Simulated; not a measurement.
Db3+, configuration [Xe] 4f14 5d10 5f14 6s1.5 6p6 6d2 6f0.5 (fractional occupations, a model configuration). Method: Dirac Kohn-Sham, PBE, spin-unpolarised, spherical densities, finite nucleus; open shells fill j = l - 1/2 first; Fermi nuclear charge, rms radius 5.96 fm (estimated from 0.836 A^(1/3) + 0.57 fm); computed with a radial shooting solver on a logarithmic mesh with Libxc functionals.

Radial electron density D(r) = 4 pi r^2 rho(r):

```
   r/bohr * D(r) (the largest magnitude, 210, reaches the edge; | marks zero)
 0.001084 |             *
 0.001272 |                *
 0.001505 |                   *
 0.001766 |                      *
 0.002089 |                          *
 0.002451 |                             *
   0.0029 |                                 *
 0.003403 |                                     *
 0.003993 |                                         *
 0.004724 |                                           *
 0.005543 |                                             *
 0.006557 |                                              *
 0.007695 |                                             *
  0.00903 |                                            *
  0.01068 |                                          *
  0.01254 |                                        *
  0.01483 |                                       *
   0.0174 |                                        *
  0.02042 |                                           *
  0.02416 |                                                *
  0.02835 |                                                    *
  0.03353 |                                                      *
  0.03935 |                                                     *
  0.04655 |                                                 *
  0.05463 |                                             *
  0.06411 |                                            *
  0.07583 |                                                *
  0.08899 |                                                     *
   0.1053 |                                                      *
   0.1235 |                                                *
    0.145 |                                       *
   0.1715 |                                    *
   0.2013 |                                       *
   0.2381 |                                         *
   0.2794 |                                     *
   0.3305 |                          *
   0.3878 |                  *
   0.4551 |               *
   0.5384 |               *
   0.6318 |              *
   0.7474 |           *
    0.877 |        *
    1.029 |      *
    1.218 |    *
    1.429 |  *
     1.69 | *
    1.983 |*
    2.328 *
    2.753 *
    3.231 *
    3.822 *
    4.485 *
    5.306 *
    6.226 *
    7.307 *
    8.643 *
    10.14 *
       12 *
```

D(r) has 5 maxima, at r = 0.00666, 0.0343, 0.0980, 0.234, 0.538 bohr, and minima at 0.0148, 0.0606, 0.170, 0.474 bohr, inside which lie 2.16, 10.73, 30.32, 63.64 electrons.

Time and hardware: the calculation behind this needed 0.32 s of wall time on one thread (processor not recorded).
